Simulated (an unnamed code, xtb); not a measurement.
One start relaxed at several levels (xtb for GFN2-xTB, else the unnamed code in def2-TZVP; the unnamed code runs restricted): Ge3Se, start arrangement: tetrahedron, atoms in the order Ge-Ge-Se-Ge.

```xyz
4

Ge     0.4522     0.9586     1.0090
Ge    -0.2241     0.7036    -1.2755
Se    -1.2578    -0.6236     0.4487
Ge     1.0297    -1.0386    -0.1822
```
Charge 0, spin multiplicity 1.

Bonds are judged by distance (1.2 times the sum of covalent radii, 1.32 for bridging hydrogen, 1.5 where pieces are held stiffly; atoms across a flat four-ring of two O, N, S or halogen bridges, and doubly bridged s-block atoms, are not joined).

```
level        first stationary point  lowering from it (kcal/mol)                                                                                                              final structure  point group  Ge–Ge bonds (Å)  Ge–Se bonds (Å)  lowest mode (cm⁻¹)  rough cost (core-s, shared machine)
-----------  ----------------------  ---------------------------  ---------------------------------------------------------------------------------------------------------------------------  -----------  ---------------  ---------------  ------------------  -----------------------------------
GFN2-xTB                    minimum                          0.0  three-dimensional, 5 bonds (2 Ge with 2 neighbours, 1 Ge with 3 neighbours, 1 Se with 3 neighbours) [Ge]1=[Ge]2[Ge]=[Se@]12           Cs   2.410 to 2.411   2.386 to 2.712                  98                                    -
PBE0-D3(BJ)                 minimum                          0.0  three-dimensional, 5 bonds (2 Ge with 2 neighbours, 1 Ge with 3 neighbours, 1 Se with 3 neighbours) [Ge]1=[Ge]2[Ge]=[Se@]12           Cs            2.445   2.416 to 2.737                 113                                  400
```

The multiplicity was held at 1; other spin states were not compared, and one may lie lower.
